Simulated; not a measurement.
Program: an electronic-structure code.

The input (input.yaml):

```yaml
crystal:
  periodic: [false, false, false]
  atoms:
    - { symbol: Ti, position_ang: [-0.068671, -0.239998, 0.240794] }
    - { symbol: O, position_ang: [-0.440968, -0.654436, 1.974277] }
    - { symbol: Si, position_ang: [-1.48297, -0.118688, 3.195135] }
    - { symbol: H, position_ang: [-2.90355, -0.465869, 2.845526] }
    - { symbol: H, position_ang: [-1.096742, -0.822649, 4.467153] }
    - { symbol: H, position_ang: [-1.346898, 1.366578, 3.382679] }
    - { symbol: F, position_ang: [1.33632, 0.776533, -0.033579] }
    - { symbol: F, position_ang: [-1.377371, 0.907045, -0.029741] }
    - { symbol: F, position_ang: [-0.460362, -1.458294, -0.995787] }
    - { symbol: O, position_ang: [1.500337, -1.90961, 0.673503] }
    - { symbol: H, position_ang: [1.203931, -2.637807, 0.091679] }
    - { symbol: H, position_ang: [1.209344, -2.171703, 1.570659] }
basis:
  gaussian: { orbitals: def2-SVP }
hamiltonian:
  xc: pbe
neb:
  order_check: false
  images: 5
  f_tol: 0.03
  max_iterations: 8
  initial_path: linear
  final_atoms:
    - { symbol: Ti, position_ang: [0.16612426, -0.44603131, 0.00303259] }
    - { symbol: O, position_ang: [0.08540915, -0.56596042, 2.30005316] }
    - { symbol: Si, position_ang: [-1.29458384, -0.14776341, 3.23503364] }
    - { symbol: H, position_ang: [-2.48861829, -0.97395681, 2.85828451] }
    - { symbol: H, position_ang: [-0.95047366, -0.40837027, 4.67496263] }
    - { symbol: H, position_ang: [-1.5173416, 1.30947392, 3.00081977] }
    - { symbol: F, position_ang: [1.41875807, 0.76861878, 0.21507844] }
    - { symbol: F, position_ang: [-1.50563751, 0.10431036, 0.29008836] }
    - { symbol: F, position_ang: [0.16136114, -0.65059907, -1.74256275] }
    - { symbol: O, position_ang: [0.64071743, -2.16210099, 0.43716509] }
    - { symbol: H, position_ang: [0.94098544, -2.76951563, -0.26455055] }
    - { symbol: H, position_ang: [6.41569941, 4.51299685, 8.37489312] }
```

Run as:

```bash
$ dft run input.yaml --threads 4 --pin off --max-ram 5120MiB --backend cpu --events-out ev --progress --plain --runs-dir out
```

Task: Is this a sound run?

Result: One atom of the last end point was typed 6 Å (or 6 cell lengths) along each axis away from where it belongs. The program accepted the input, but its numbers aren't properties of this system. The run was cut off at its time limit.

```
NEB end point (image 0): max|allowed force component| = 1.152e-2 eV/Å (the criterion of neb.relax_end_points is 1.000e-2)
WARN: NEB end point (image 6): max|allowed force component| = 1.241e0 eV/Å (the criterion of neb.relax_end_points is 1.000e-2). That is over neb.f_tol: it is no minimum, so the barrier can be far off. Relax it first
NEB iter   1: max|band force component| = 1.099e1 eV/Å  barrier→ = 8.7578 eV  barrier← = 1.7138 eV  Δτ_max = 0.1974 Å  (1755 SCF iters)
NEB iter   2: max|band force component| = 3.859e0 eV/Å  barrier→ = 7.1562 eV  barrier← = 0.1122 eV  Δτ_max = 0.2000 Å  (455 SCF iters)
NEB iter   3: max|band force component| = 1.396e0 eV/Å  barrier→ = 7.0440 eV  barrier← = 0.0000 eV  Δτ_max = 0.2000 Å  (463 SCF iters)
NEB iter   4: max|band force component| = 4.176e-1 eV/Å  barrier→ = 6.7652 eV  barrier← = -0.2788 eV  CI = image 5  Δτ_max = 0.2000 Å  (466 SCF iters)
Error: SIGTERM received: run cancelled behind 686 evaluations of the mean field
```

Run time: the PBE/def2-SVP path search behind this (12 atoms in its input) was stopped at its time limit after 90 s of wall time on 4 threads of Arm Neoverse V2, with a peak memory of 0.37 GiB. The host was shared, so the time is rough. The program was a development build.
